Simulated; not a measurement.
Ni(bpy)Br2 (C10H8Br2N2Ni). The state is a triplet with charge 0. Geometry r2SCAN-D4/def2-SVP; atoms count from 1.

Cartesian coordinates in Å:
```
Ni 1.995 -1.140 0.410
N 0.433 -1.257 -0.789
C 0.265 -2.182 -1.740
C -0.858 -2.194 -2.565
C -1.829 -1.203 -2.388
C -1.646 -0.238 -1.400
C -0.493 -0.288 -0.606
C -0.169 0.666 0.470
C -0.981 1.739 0.859
C -0.556 2.566 1.897
C 0.665 2.303 2.526
C 1.421 1.218 2.087
N 1.012 0.430 1.086
H 1.062 -2.927 -1.832
H -0.964 -2.965 -3.331
H -2.722 -1.181 -3.019
H -2.390 0.546 -1.248
H -1.933 1.925 0.358
H -1.176 3.409 2.216
H 1.030 2.926 3.345
H 2.382 0.957 2.542
Br 1.747 -2.725 2.086
Br 3.706 -0.385 -0.965
```

Single mean-field runs in def2-TZVP are fitted with def2-universal-jkfit.

(1) Estimate the Mulliken populations from the PBE0/def2-TZVP orbitals of the program.

(2) Where does the spin sit?

(3) And the Mayer bond orders between heavy atoms (over 0.3)?

## Answers

(1) 
```json
{"atom": "Ni1", "charge (e)": "0.21", "spin (α − β)": "1.67", "d electrons": "8.43"}
{"atom": "N2", "charge (e)": "0.06", "spin (α − β)": "0.08", "d electrons": "–"}
{"atom": "C3", "charge (e)": "-0.09", "spin (α − β)": "-0.01", "d electrons": "–"}
{"atom": "C4", "charge (e)": "-0.08", "spin (α − β)": "0.01", "d electrons": "–"}
{"atom": "C5", "charge (e)": "-0.09", "spin (α − β)": "-0.01", "d electrons": "–"}
{"atom": "C6", "charge (e)": "-0.19", "spin (α − β)": "0.01", "d electrons": "–"}
{"atom": "C7", "charge (e)": "0.19", "spin (α − β)": "-0.01", "d electrons": "–"}
{"atom": "C8", "charge (e)": "0.19", "spin (α − β)": "-0.01", "d electrons": "–"}
{"atom": "C9", "charge (e)": "-0.19", "spin (α − β)": "0.01", "d electrons": "–"}
{"atom": "C10", "charge (e)": "-0.09", "spin (α − β)": "-0.01", "d electrons": "–"}
{"atom": "C11", "charge (e)": "-0.08", "spin (α − β)": "0.01", "d electrons": "–"}
{"atom": "C12", "charge (e)": "-0.09", "spin (α − β)": "-0.01", "d electrons": "–"}
{"atom": "N13", "charge (e)": "0.06", "spin (α − β)": "0.08", "d electrons": "–"}
{"atom": "H14", "charge (e)": "0.16", "spin (α − β)": "0.00", "d electrons": "–"}
{"atom": "H15", "charge (e)": "0.15", "spin (α − β)": "0.00", "d electrons": "–"}
{"atom": "H16", "charge (e)": "0.15", "spin (α − β)": "0.00", "d electrons": "–"}
{"atom": "H17", "charge (e)": "0.13", "spin (α − β)": "0.00", "d electrons": "–"}
{"atom": "H18", "charge (e)": "0.13", "spin (α − β)": "0.00", "d electrons": "–"}
{"atom": "H19", "charge (e)": "0.15", "spin (α − β)": "0.00", "d electrons": "–"}
{"atom": "H20", "charge (e)": "0.15", "spin (α − β)": "0.00", "d electrons": "–"}
{"atom": "H21", "charge (e)": "0.16", "spin (α − β)": "0.00", "d electrons": "–"}
{"atom": "Br22", "charge (e)": "-0.49", "spin (α − β)": "0.09", "d electrons": "–"}
{"atom": "Br23", "charge (e)": "-0.49", "spin (α − β)": "0.09", "d electrons": "–"}
```
Mulliken values depend strongly on the basis.

(2) Summed by element: Ni 1.67, N 0.16, C -0.03, H 0.01, Br 0.18, of 2 unpaired in all. Largest on single atoms: Ni1 1.67, Br22 0.09, Br23 0.09.

(3) Ni1–N2 0.54 (1.97 Å); Ni1–N13 0.54 (1.97 Å); Ni1–Br22 0.86 (2.32 Å); Ni1–Br23 0.86 (2.32 Å); N2–C3 1.49 (1.34 Å); N2–C7 1.27 (1.35 Å); C3–C4 1.41 (1.39 Å); C4–C5 1.43 (1.40 Å); C5–C6 1.47 (1.39 Å); C6–C7 1.41 (1.40 Å); C7–C8 1.05 (1.47 Å); C8–C9 1.41 (1.40 Å); C8–N13 1.27 (1.35 Å); C9–C10 1.47 (1.39 Å); C10–C11 1.43 (1.40 Å); C11–C12 1.41 (1.39 Å); C12–N13 1.49 (1.34 Å).
